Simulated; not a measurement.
Species: Sg I. Configuration: [Rn] 5f14 6d4 7s2 (the NIST ground configuration).

Calculated with a radial shooting solver on a logarithmic mesh with Libxc functionals: scalar-relativistic Kohn-Sham, revPBE, spin-unpolarised, spherical densities, finite nucleus; Fermi nuclear charge, rms radius 5.97 fm (estimated from 0.836 A^(1/3) + 0.57 fm).

Energy parts (eV):
total: -1100841.11
kinetic: 1394632.76
electron-nucleus: -2878061.00
Hartree: 399320.84
exchange-correlation: -16733.70

Orbitals (lengths in bohr, moments of r in powers of bohr; <r^-3> diverges for s and p1/2):
orbital  occ.  eigenvalue (eV)  <r^-3>   <1/r>
1s          2        -165703.7       -   163.2
2s          2        -32845.68       -   38.56
2p          6        -25601.85   89210   29.09
3s          2        -8658.518       -   13.93
3p          6        -6707.847   22920   11.35
3d         10        -5379.696    2179   10.31
4s          2        -2388.397       -   6.108
4p          6        -1755.435    6482   5.115
4d         10        -1249.231   576.2   4.597
4f         14        -757.7652   134.5   4.250
5s          2        -578.7190       -   2.863
5p          6        -372.0181    1760   2.388
5d         10        -193.2652   134.5   2.022
6s          2         -90.4959       -   1.244
6p          6         -40.2790   292.2  0.9489
5f         14         -29.7004   19.74   1.521
7s          2          -6.7858       -  0.4202
6d          4          -3.6256   8.810  0.5536

The highest occupied level is 6d at -3.626 eV. The electron density at the nucleus is 2.343e+07 e/bohr^3 (large components only).

Timing: the calculation behind this needed 0.19 s (wall time) on one thread (processor not recorded).
